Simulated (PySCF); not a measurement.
Predicted microwave data (PBE0/def2-SVPD in PySCF (dipole) on a GFN2-xTB geometry, gas phase) for one isomer of C4H8SSi:

```
Rotational constants : A = 3085, B = 1952, C = 1388 MHz
Dipole components    : |μa| = 1.07 D, |μb| = 0.95 D, |μc| = 0.38 D
Inertial defect      : -58.64 u·Å²
κ                    : -0.34
```

Question: Which candidate fits, each taken in the one conformer that was computed?
A. `[CH:1]#[C:2][SiH2:3][S:4][CH2:5][CH3:6]` with C2–Si3–S4–C5 46°, Si3–S4–C5–C6 74°
B. `[CH3:1][C:2]#[C:3][CH2:4][S:5][SiH3:6]` with C3–C4–S5–Si6 64°
C. `[S:1]=[C:2]1[CH2:3][CH2:4][SiH2:5][CH2:6]1` with S1–C2–C3–C4 130°, C2–C3–C4–Si5 31°, C3–C4–Si5–C6 -10°, C4–Si5–C6–C2 -14°
D. `[CH2:1]=[CH:2][C@@H:3]1[CH2:4][Si@@H:5]1[SH:6]` with C1–C2–C3–C4 19°, C4–Si5–S6–H -55°

Answer: D. It is C=C[C@@H]1C[Si@@H]1S, an asymmetric top, point group C1. The candidates at the same level (rigid rotor, commonest isotopes):

```json
{"SMILES": "C=C[C@@H]1C[Si@@H]1S", "A (MHz)": "3085", "B (MHz)": "1952", "C (MHz)": "1388", "μa (D)": "1.07", "μb (D)": "0.95", "μc (D)": "0.38", "Δ (u·Å²)": "-58.64", "point group": "C1", "rotor": "asymmetric top"}
{"SMILES": "C#C[SiH2]SCC", "A (MHz)": "2932", "B (MHz)": "1600", "C (MHz)": "1270", "μa (D)": "0.47", "μb (D)": "1.79", "μc (D)": "0.40", "Δ (u·Å²)": "-90.19", "point group": "C1", "rotor": "asymmetric top"}
{"SMILES": "CC#CCS[SiH3]", "A (MHz)": "3672", "B (MHz)": "1190", "C (MHz)": "976.1", "μa (D)": "1.52", "μb (D)": "0.86", "μc (D)": "0.82", "Δ (u·Å²)": "-44.55", "point group": "C1", "rotor": "asymmetric top"}
{"SMILES": "S=C1CC[SiH2]C1", "A (MHz)": "4774", "B (MHz)": "1544", "C (MHz)": "1281", "μa (D)": "2.96", "μb (D)": "0.51", "μc (D)": "0.89", "Δ (u·Å²)": "-38.80", "point group": "C1", "rotor": "asymmetric top"}
```

`C#C[SiH2]SCC` has B 18 % too low; `CC#CCS[SiH3]` has B 39 % too low; `S=C1CC[SiH2]C1` has A 55 % too high. No structure here is proved a minimum.

Run times: 4 timed runs behind this (TDDFT PBE0/def2-SVPD; inputs of 14 atoms) took 21 to 61 s of wall time each, on one thread of Arm Neoverse N1 or Arm Neoverse V2. The hosts were shared, so the times are rough.
